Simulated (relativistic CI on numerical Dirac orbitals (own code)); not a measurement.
**Level scheme of Db14+**

Calculated at this level of theory: Dirac-Coulomb-Breit CI, orbitals from a KLI potential per configuration, a model potential for QED, unscaled Slater integrals (own radial code, finite nucleus).

Configuration list (outside the closed core [Xe] 4f14 5d10 6p6): 5f⁵6s², 5f⁷, 5f⁶6s, 5f⁴6s²7s, 5f⁴6s²7p, 5f⁶7s, 5f³6s²7s², 5f⁵7s². Levels of other configurations are missing.

```tsv
No.	Configuration	Term	J	E (eV)	%	Landé g	jj configuration (%)
41	5f⁵6s²	⁴G°	5/2	11.3824	33	1.163	5f5/2^3 5f7/2^2 (76)
42	5f⁵6s²	⁴I°	11/2	11.6508	41	1.007	5f5/2^2 5f7/2^3 (62)
43	5f⁵6s²	⁴G°	7/2	11.7004	43	1.032	5f5/2^3 5f7/2^2 (67)
44	5f⁵6s²	⁶H°	13/2	11.8859	29	1.059	5f5/2^2 5f7/2^3 (60)
45	5f⁵6s²	²P°	3/2	11.9643	22	1.366	5f5/2^3 5f7/2^2 (84)
46	5f⁵6s²	²H°	11/2	12.0630	34	1.051	5f5/2^3 5f7/2^2 (66)
47	5f⁵6s²	⁴F°	7/2	12.1271	26	1.227	5f5/2^3 5f7/2^2 (70)
48	5f⁵6s²	⁴F°	9/2	12.2898	31	1.058	5f5/2^3 5f7/2^2 (63)
49	5f⁵6s²	²K°	15/2	12.2974	34	1.068	5f5/2^3 5f7/2^2 (59)
50	5f⁵6s²	⁴D°	7/2	12.3080	17	1.164	5f5/2^2 5f7/2^3 (50)
51	5f⁵6s²	⁴F°	5/2	12.5485	39	1.126	5f5/2^3 5f7/2^2 (73)
52	5f⁵6s²	⁴D°	3/2	12.6925	48	1.227	5f5/2^2 5f7/2^3 (64)
53	5f⁵6s²	⁴K°	17/2	12.8942	53	1.092	5f5/2^2 5f7/2^3 (94)
54	5f⁵6s²	⁴G°	5/2	12.8955	50	0.830	5f5/2^2 5f7/2^3 (65)
55	5f⁵6s²	²H°	11/2	12.9673	35	1.070	5f5/2^3 5f7/2^2 (70)
56	5f⁵6s²	²I°	13/2	13.0980	29	1.061	5f5/2^3 5f7/2^2 (82)
57	5f⁵6s²	⁴G°	9/2	13.1360	38	1.068	5f5/2^2 5f7/2^3 (54)
58	5f⁵6s²	⁴P°	1/2	13.2849	72	1.894	5f5/2^2 5f7/2^3 (66)
59	5f⁵6s²	⁴H°	7/2	13.4382	26	1.036	5f5/2^3 5f7/2^2 (49)
60	5f⁵6s²	⁴M°	19/2	13.4730	50	1.045	5f5/2^2 5f7/2^3 (90)
61	5f⁵6s²	⁴K°	15/2	13.5212	54	1.053	5f5/2^2 5f7/2^3 (95)
62	5f⁵6s²	⁴H°	9/2	13.6042	29	1.065	5f5/2^2 5f7/2^3 (67)
63	5f⁵6s²	⁴F°	9/2	13.9528	26	1.080	5f5/2^2 5f7/2^3 (61)
64	5f⁵6s²	⁴G°	11/2	13.9674	31	1.103	5f5/2^2 5f7/2^3 (50)
65	5f⁵6s²	⁴F°	7/2	14.0103	42	1.227	5f5/2^2 5f7/2^3 (70)
66	5f⁵6s²	²O°	21/2	14.0494	51	1.046	5f5/2^2 5f7/2^3 (86)
67	5f⁵6s²	⁴L°	19/2	14.0802	54	1.066	5f5/2^2 5f7/2^3 (96)
68	5f⁵6s²	⁴H°	13/2	14.3646	42	1.081	5f5/2^2 5f7/2^3 (70)
69	5f⁵6s²	²M°	17/2	14.4787	48	1.017	5f5/2^2 5f7/2^3 (90)
70	5f⁵6s²	²F°	5/2	14.5068	27	1.028	5f5/2^2 5f7/2^3 (68)
71	5f⁵6s²	⁴P°	1/2	14.5675	47	1.337	5f5/2^3 5f7/2^2 (69)
72	5f⁵6s²	⁴F°	3/2	14.6521	31	1.132	5f5/2^2 5f7/2^3 (57)
73	5f⁵6s²	⁴H°	11/2	14.7574	30	1.053	5f5/2^2 5f7/2^3 (70)
74	5f⁵6s²	⁴H°	7/2	14.7933	38	0.947	5f5/2^2 5f7/2^3 (44)
75	5f⁵6s²	⁴P°	5/2	14.9995	33	1.370	5f5/2^2 5f7/2^3 (74)
76	5f⁵6s²	⁴G°	9/2	15.1233	38	1.079	5f5/2^3 5f7/2^2 (50)
77	5f⁵6s²	²H°	11/2	15.2292	22	1.056	5f5/2^2 5f7/2^3 (74)
78	5f⁵6s²	²K°	13/2	15.2392	39	1.055	5f5/2^2 5f7/2^3 (66)
79	5f⁵6s²	⁴I°	15/2	15.3459	44	1.075	5f5/2^2 5f7/2^3 (76)
80	5f⁵6s²	⁴G°	5/2	15.5401	34	1.112	5f5/2^2 5f7/2^3 (68)
81	5f⁵6s²	⁴H°	7/2	15.5488	29	1.015	5f5/2^2 5f7/2^3 (42)
82	5f⁵6s²	⁴K°	17/2	15.6627	43	1.090	5f5/2^3 5f7/2^2 (58)
83	5f⁵6s²	²O°	23/2	15.7125	100	1.042	5f5/2^2 5f7/2^3 (100)
84	5f⁵6s²	⁴F°	3/2	15.8075	21	1.255	5f5/2^2 5f7/2^3 (56)
85	5f⁵6s²	⁴G°	11/2	15.8259	35	1.114	5f5/2^2 5f7/2^3 (49)
86	5f⁵6s²	²G°	7/2	15.8467	48	0.991	5f5/2^2 5f7/2^3 (87)
87	5f⁵6s²	²H°	9/2	15.9267	32	1.079	5f5/2^2 5f7/2^3 (68)
88	5f⁵6s²	⁴I°	13/2	15.9809	31	1.082	5f5/2^3 5f7/2^2 (58)
89	5f⁵6s²	²D°	3/2	16.0158	37	1.032	5f5/2^2 5f7/2^3 (67)
90	5f⁵6s²	⁴K°	15/2	16.0829	32	1.087	5f5/2^3 5f7/2^2 (39)
91	5f⁵6s²	²F°	7/2	16.1961	43	1.104	5f5/2^2 5f7/2^3 (74)
92	5f⁵6s²	⁴K°	13/2	16.4099	33	1.057	5f5/2^2 5f7/2^3 (73)
93	5f⁵6s²	²I°	11/2	16.5384	38	1.047	5f5/2^2 5f7/2^3 (63)
94	5f⁵6s²	⁴K°	15/2	16.7171	39	1.084	5f5/2^2 5f7/2^3 (53)
95	5f⁵6s²	²H°	11/2	16.7344	40	1.073	5f5/2^2 5f7/2^3 (61)
96	5f⁵6s²	⁴H°	9/2	16.8632	44	1.046	5f5/2^3 5f7/2^2 (57)
97	5f⁵6s²	²L°	17/2	16.8941	90	1.057	5f5/2^2 5f7/2^3 (80)
98	5f⁵6s²	²F°	5/2	16.9120	23	1.055	5f5/2^2 5f7/2^3 (56)
99	5f⁵6s²	²F°	5/2	17.0637	39	1.040	5f5/2^2 5f7/2^3 (75)
100	5f⁵6s²	⁴D°	1/2	17.0983	64	0.591	5f5/2^2 5f7/2^3 (50)
101	5f⁵6s²	⁴I°	9/2	17.0995	28	0.977	5f5/2^3 5f7/2^2 (41)
102	5f⁵6s²	⁴I°	13/2	17.1484	25	1.078	5f5/2 5f7/2^4 (62)
103	5f⁵6s²	²I°	13/2	17.4249	56	1.067	5f5/2^2 5f7/2^3 (55)
104	5f⁵6s²	⁴F°	3/2	17.4925	24	1.074	5f5/2^2 5f7/2^3 (54)
105	5f⁵6s²	⁴D°	7/2	17.5693	33	1.154	5f5/2^2 5f7/2^3 (64)
106	5f⁵6s²	²H°	9/2	17.6251	53	0.967	5f5/2^2 5f7/2^3 (74)
107	5f⁵6s²	²I°	11/2	17.6305	39	1.071	5f5/2^2 5f7/2^3 (48)
108	5f⁵6s²	⁴D°	5/2	17.8042	28	1.181	5f5/2^3 5f7/2^2 (53)
109	5f⁵6s²	⁴P°	1/2	17.8593	44	1.290	5f5/2 5f7/2^4 (50)
110	5f⁵6s²	⁴K°	17/2	17.8936	35	1.085	5f5/2 5f7/2^4 (81)
```

Energies count from the lowest computed level; ° marks odd parity. Filled j subshells are mostly left out of the jj labels.

The mean weight of the leading LS term, summed over parents, in these 70 levels is 39 %, and that of the leading jj configuration (from the same eigenvectors) 66 %, so jj coupling describes them better and the LS labels are nominal.

At this charge energies of transitions that change n are usually good to better than 1 %, and those within a shell (Δn = 0) to a few per cent. Terms inside the open d or f shell come out 10 to 20 % too wide with unscaled integrals. Levels and lines within the n = 5 or 6 shells can be off by up to 10 % or somewhat more, and those that change n by about 2 %, since core polarisation is missing.

LS names give the leading component of a level, which can be under half, so a name can repeat, a term be missing and a line seem to break the LS rules.

The calculation behind this needed 1.2 s of wall time on one thread (processor not recorded).
